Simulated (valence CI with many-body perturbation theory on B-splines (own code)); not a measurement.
**E1 line list for Sg75+**

Method: valence CI with perturbative core correlation (CI+MBPT): three valence electrons over a frozen Dirac-Fock core [Ar] 3d10, radial functions for each j: 11 s, 11 p, 9 d, 7 f, 5 g, 2 h, 1 i, with the one-electron correlation potential Σ1, the two-electron term Σ2, the three-electron term Σ3, Breit, model QED; selected CI, second order for the rest (own B-spline code, finite nucleus).

The last digits are not significant, and no measured levels were compared; by estimate large intervals hold to a few tenths of a per cent, small ones and those within an open d or f shell to about a per cent.

Lines 151 to 200 of 279 in falling wavelength, among levels below 162.70 Ry, chosen from the strongest by gf and those to the six lowest levels. Wavelengths and rates use the calculated energies. Electric multipoles are in the length gauge, E1 and E2 with the static RPA response of the core. Weak lines are less certain than strong ones. Lines between different terms over intervals too small for the method are left out, as are lines whose strength nearly cancels. The highest levels of a list are the least certain.

Levels are named by their leading jj configuration (3d3/2^4 stands for four electrons in 3d with j = 3/2), which in mixed levels can hold well under half, so a name can repeat and another be missing. Letters in brackets count levels of one name in rising energy.

```csv
λ vac (nm),Upper,Lower,A (s⁻¹),S (a.u.)
1.393,(4p1/2 4p3/2 4d5/2) J=5/2 [a],(4s 4p1/2 4d5/2) J=7/2,2.38e+12,1.91e-02
1.391,(4p1/2 4p3/2 4d3/2) J=3/2 [b],(4s 4p1/2 4d3/2) J=3/2 [b],3.05e+12,1.62e-02
1.389,(4p1/2 4p3/2 4d5/2) J=5/2 [b],(4s 4p1/2 4d5/2) J=3/2,4.35e+12,3.45e-02
1.389,(4p1/2 4p3/2 4d3/2) J=5/2 [b],(4s 4p1/2 4d3/2) J=3/2 [b],1.28e+13,1.02e-01
1.388,(4s 4p3/2 4d3/2) J=3/2 [b],(4s^2 4d3/2) J=3/2,1.24e+13,6.56e-02
1.387,(4p1/2 4p3/2^2) J=1/2,(4s 4p1/2 4p3/2) J=1/2,4.60e+12,1.21e-02
1.384,(4p1/2 4p3/2 4d5/2) J=7/2 [b],(4s 4p1/2 4d5/2) J=5/2 [b],3.50e+12,3.67e-02
1.384,(4p1/2 4p3/2 4d3/2) J=3/2 [b],(4s 4p1/2 4d3/2) J=1/2,4.40e+12,2.30e-02
1.384,(4p1/2^2 4f5/2) J=5/2,(4s 4p1/2 4p3/2) J=5/2,2.99e+12,2.35e-02
1.383,(4p1/2 4p3/2 4d3/2) J=7/2,(4s 4p1/2 4d3/2) J=5/2,1.32e+13,1.38e-01
1.382,(4p1/2 4p3/2^2) J=1/2,(4s 4p1/2 4p3/2) J=3/2 [b],1.47e+13,3.84e-02
1.380,(4p1/2^2 4p3/2) J=3/2,(4s 4p1/2^2) J=1/2,7.25e+12,3.76e-02
1.380,(4p1/2 4p3/2 4d3/2) J=1/2 [b],(4s 4p1/2 4d3/2) J=1/2,7.58e+12,1.96e-02
1.379,(4s 4p1/2 4p3/2) J=3/2 [b],(4s^2 4p1/2) J=1/2,1.08e+13,5.57e-02
1.378,(4p1/2 4p3/2 4d3/2) J=5/2 [a],(4s 4p1/2 4d3/2) J=3/2 [a],5.25e+12,4.07e-02
1.378,(4s 4p3/2 4d3/2) J=5/2 [b],(4s^2 4d3/2) J=3/2,2.61e+13,2.02e-01
1.378,(4p1/2 4p3/2^2) J=3/2,(4s 4p1/2 4p3/2) J=5/2,1.69e+12,8.73e-03
1.378,(4p1/2 4p3/2 4d5/2) J=1/2,(4s 4p1/2 4d5/2) J=3/2,7.89e+12,2.04e-02
1.378,(4p1/2 4p3/2 4d5/2) J=3/2 [a],(4s 4p1/2 4d5/2) J=5/2 [a],3.51e+12,1.81e-02
1.375,(4s 4p3/2^2) J=1/2,(4s^2 4p3/2) J=3/2,1.35e+13,3.48e-02
1.374,(4p1/2 4p3/2 4d5/2) J=3/2 [b],(4s 4p1/2 4d5/2) J=5/2 [b],9.10e+12,4.66e-02
1.374,(4p1/2 4p3/2 4d5/2) J=5/2 [a],(4s 4p1/2 4d5/2) J=5/2 [a],9.52e+11,7.32e-03
1.374,(4s 4p1/2 4p3/2) J=1/2,(4s^2 4p1/2) J=1/2,1.89e+13,4.83e-02
1.374,(4s 4p3/2 4d3/2) J=1/2 [b],(4s^2 4d3/2) J=3/2,2.08e+13,5.32e-02
1.372,(4p1/2 4p3/2 4d3/2) J=3/2 [a],(4s 4p1/2 4d3/2) J=3/2 [a],8.95e+12,4.56e-02
1.372,(4s 4p3/2 4d5/2) J=3/2 [b],(4s^2 4d5/2) J=5/2,1.66e+13,8.48e-02
1.371,(4p1/2 4p3/2 4d3/2) J=1/2 [a],(4s 4p1/2 4d3/2) J=3/2 [a],1.35e+13,3.43e-02
1.369,(4p1/2 4p3/2 4d5/2) J=7/2 [b],(4s 4p1/2 4d5/2) J=7/2,4.61e+12,4.67e-02
1.369,(4p1/2 4p3/2^2) J=5/2,(4s 4p1/2 4p3/2) J=5/2,4.74e+12,3.60e-02
1.366,(4s 4p3/2^2) J=3/2,(4s^2 4p3/2) J=3/2,2.65e+13,1.34e-01
1.364,(4s 4p3/2 4d5/2) J=5/2 [b],(4s^2 4d5/2) J=5/2,1.56e+13,1.17e-01
1.361,(4p1/2^2 4f5/2) J=5/2,(4s 4p1/2 4p3/2) J=3/2 [a],1.06e+10,7.90e-05
1.355,(4p1/2 4p3/2^2) J=3/2,(4s 4p1/2 4p3/2) J=3/2 [a],1.22e+13,5.99e-02
1.353,(4p1/2 4p3/2 4d5/2) J=5/2 [b],(4s 4p1/2 4d5/2) J=5/2 [a],6.35e+12,4.65e-02
1.349,(4p1/2 4p3/2 4d3/2) J=5/2 [b],(4s 4p1/2 4d3/2) J=5/2,9.06e+11,6.59e-03
1.347,(4p1/2 4p3/2^2) J=5/2,(4s 4p1/2 4p3/2) J=3/2 [a],4.44e+10,3.21e-04
1.342,(4p1/2 4p3/2 4d5/2) J=3/2 [b],(4s 4p1/2 4d5/2) J=5/2 [a],1.33e+12,6.33e-03
1.333,(4s 4p1/2 4f7/2) J=5/2,(4s^2 4p3/2) J=3/2,2.27e+06,1.59e-08
1.332,(4p1/2 4p3/2^2) J=1/2,(4s 4p1/2 4p3/2) J=3/2 [a],8.82e+11,2.06e-03
1.328,(4p1/2 4p3/2 4d3/2) J=5/2 [b],(4s 4p1/2 4d3/2) J=3/2 [a],1.49e+12,1.03e-02
1.316,(4s 4p1/2 4d3/2) J=3/2 [a],(4s 4p1/2^2) J=1/2,7.02e+11,3.15e-03
1.312,(4p1/2^2 4f7/2) J=7/2,(4s 4p1/2 4p3/2) J=5/2,3.59e+08,3.20e-06
1.308,(4s 4p3/2 4d3/2) J=3/2 [a],(4s 4p1/2 4p3/2) J=3/2 [b],6.06e+10,2.68e-04
1.308,(4p1/2 4p3/2 4d3/2) J=3/2 [a],(4p1/2^2 4p3/2) J=3/2,1.39e+12,6.16e-03
1.307,(4s 4p3/2 4d3/2) J=1/2 [a],(4s 4p1/2 4p3/2) J=3/2 [b],8.27e+11,1.82e-03
1.306,(4s 4p3/2 4d3/2) J=5/2 [a],(4s 4p1/2 4p3/2) J=3/2 [b],6.47e+11,4.27e-03
1.295,(4s 4d3/2^2) J=3/2,(4s 4p1/2 4d3/2) J=1/2,1.62e+13,6.96e-02
1.286,(4s 4d3/2^2) J=5/2,(4s 4p1/2 4d3/2) J=3/2 [b],2.29e+13,1.44e-01
1.283,(4s 4p3/2 4d3/2) J=3/2 [a],(4s 4p1/2 4p3/2) J=5/2,2.88e+12,1.20e-02
1.281,(4s 4p3/2 4d3/2) J=5/2 [a],(4s 4p1/2 4p3/2) J=5/2,1.31e+13,8.13e-02
```

Run time: the run behind this took 1.7 min of wall time on one thread of Arm Neoverse V2. The host was shared with other jobs, which can slow a run.
